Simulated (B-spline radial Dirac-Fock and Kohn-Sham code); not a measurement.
## Electron momentum distribution of Bk⁹⁰⁺: Compton profiles

System: berkelium as Bk⁹⁰⁺ in the configuration 1s2 2s2 2p3.

The run's input, task.json:

```json
{"items": [{
  "Z": 97,
  "q": 90,
  "cfg": [[1, 0, 2], [2, 0, 2], [2, 1, 3]],
  "A": 247,
  "rrms": 5.8153,
  "do": ["scatter"],
  "s": [0.0, 0.05, 0.1, 0.15, 0.2, 0.25, 0.3, 0.35, 0.4, 0.45, 0.5, 0.6, 0.7, 0.8, 0.9, 1.0, 1.1, 1.2, 1.4, 1.6, 1.8, 2.0, 2.5, 3.0, 3.5, 4.0, 5.0, 6.0],
  "pz": [0, 0.1, 0.2, 0.3, 0.4, 0.5, 0.6, 0.8, 1.0, 1.2, 1.4, 1.6, 1.8, 2.0, 2.5, 3.0, 4.0, 5.0, 7.0, 10.0, 15.0, 20.0, 30.0, 40.0, 60.0, 100.0],
  "hv_scatter": [1000, 17479.3, 20000, 30000, 50000, 100000, 200000, 500000]
}]}
```

Launch: `python xray_run.py task.json out`

Method: the impulse approximation on configuration-average Dirac-Fock orbitals. Computed with a radial finite-basis atomic code. pz is in atomic units of momentum; subshell profiles are per electron, for a selection of subshells; open shells are spread over both j values by their weights.

```
 pz   J total  J 1s1/2   J 2s1/2   J 2p3/2
  0    0.1000  0.00679    0.0238    0.0137
1.4   0.09980  0.00679    0.0237    0.0137
1.6   0.09973  0.00679    0.0237    0.0137
1.8   0.09965  0.00679    0.0236    0.0137
  2   0.09956  0.00678    0.0236    0.0137
2.5   0.09930  0.00678    0.0234    0.0137
  3   0.09899  0.00678    0.0233    0.0137
  4   0.09818  0.00677    0.0229    0.0137
  5   0.09716  0.00675    0.0224    0.0137
  7   0.09451  0.00671    0.0212    0.0137
 10   0.08918  0.00664    0.0188    0.0135
 15   0.07774  0.00645    0.0141    0.0129
 20   0.06495  0.00620   0.00956    0.0116
 30   0.04200  0.00556   0.00346   0.00799
 40   0.02675  0.00483   0.00116   0.00466
 60   0.01265  0.00338  0.000594   0.00129
100  0.004269  0.00146  0.000388  0.000114
```

J(0) = 0.1000. The 2s1/2 subshell gives the largest part, 48 %.

Mean momentum ⟨p⟩ by subshell (a.u.): 1s1/2 124, 2s1/2 45.3, 2p1/2 58.2, 2p3/2 45.5.
